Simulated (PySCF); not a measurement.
One molecule, one basis, several functionals.

C3H9AlS.
SMILES: `CC(C)[S][AlH2]`

Torsions of this conformer, `[CH3:1][CH:2]([CH3:3])[S:4][AlH2:5]`: C1–C2–S4–Al5 134°.

PySCF, pcSseg-1 basis, density fitting, gas phase, PBE0-D3(BJ)/def2-SVP geometry. One functional is left out:

| functional | exact exchange (%) | HOMO energy (eV) | LUMO energy (eV) | dipole moment (D) |
| --- | --- | --- | --- | --- |
| B97-D | 0 | -6.03 | -1.92 | 1.671 |
| BLYP | 0 | -5.90 | -1.90 | 1.614 |
| BP86 | 0 | -6.19 | -2.09 | 1.693 |
| LDA | 0 | -6.22 | -2.25 | 1.696 |
| OPBE | 0 | -6.06 | -1.86 | 1.719 |
| PBE | 0 | -6.10 | -2.05 | 1.673 |
| B3LYP | 20 | -6.96 | -1.49 | 1.640 |
| PBE0 | 25 | -7.21 | -1.33 | 1.706 |
| mPW1PW91 | 25 | -7.23 | -1.33 | 1.710 |
| BHandHLYP | 50 | -8.18 | -0.56 | 1.690 |

Task: Predict the row of B97-2 (21 % exact exchange) by straight lines through the other rows, and check it.

Result: 
| property | line | computed | computed − line | B3LYP (20 %), for comparison |
| --- | --- | --- | --- | --- |
| HOMO energy (eV) | -6.99 | -6.96 | +0.03 | -6.96 |
| LUMO energy (eV) | -1.42 | -1.31 | +0.11 | -1.49 |
| dipole moment (D) | 1.684 | 1.700 | +0.016 | 1.640 |

Task: Which of these properties follows the share of exact exchange most closely, and which least?

Result: Most closely the HOMO energy, least the dipole moment; the correlations over the tabulated rows are HOMO energy -0.992, LUMO energy 0.975, dipole moment 0.187. The HOMO energy moves by -0.429 eV for every 10 %. Functionals with the same share still differ in their other parts: at 0 % BLYP and LDA differ by 0.32 eV in it.

Timing: 11 timed runs behind this (inputs of 14 atoms) took 12 to 20 s of wall time each (median 15 s), on one thread of Arm Neoverse V1. For example: B3LYP/pcSseg-1 NMR shielding, 12 s; BHandHLYP/pcSseg-1 NMR shielding, 13 s; mPW1PW91/pcSseg-1 NMR shielding, 13 s; BP86/pcSseg-1 NMR shielding, 18 s; BLYP/pcSseg-1 NMR shielding, 19 s; OPBE/pcSseg-1 NMR shielding, 20 s. This isn't a like-for-like benchmark. The hosts were shared with other jobs.
